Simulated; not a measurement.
`CB1O[SiH2]1`. Charge 0, multiplicity 1.

Cartesian coordinates in Å:
```
C 0.0921 -1.1962 1.1107
B -0.0878 -0.0767 0.0604
O -1.1582 0.4518 -0.5604
Si 0.2159 1.3291 -1.1941
H -0.8610 -1.6434 1.4037
H 0.5892 -0.8017 2.0018
H 0.7471 -1.9797 0.7181
H 0.3420 1.1409 -2.6603
H 0.1207 2.7759 -0.8798
```

**Question.** List the harmonic frequencies (cm⁻¹, unscaled) at PBE0-D4/def2-TZVP. (Estimate.)

**Answer.** The calculation gave: 81, 254, 259, 525, 525, 609, 643, 729, 840, 854, 967, 1074, 1305, 1427, 1443, 1479, 2227, 2241, 3044, 3117, 3133.

**Question.** Is this a minimum?

**Answer.** Yes, all 21 modes are real.

**Question.** Give the ideal-gas thermochemistry at 298.15 K and 1 bar (rigid rotor, harmonic oscillator; point group Cs, symmetry number 1).

**Answer.** Zero-point energy 160.2 kJ/mol; H(298) − E = 177.3 kJ/mol; entropy 308.3 J/(mol·K), of which translation 162.2, rotation 103.8, vibration 42.3; G(298) − E = 85.4 kJ/mol. Modes under 100 cm⁻¹ are hindered rotations or soft bends, so the harmonic entropy is rough.

Wall times of runs on this molecule (9 atoms): PBE0-D4/def2-TZVP relaxation, 32 s; PBE0-D4/def2-TZVP vibrational analysis, 90 s. They ran on 2 threads of Arm Neoverse V2. The hosts were shared, and the program was a development build.
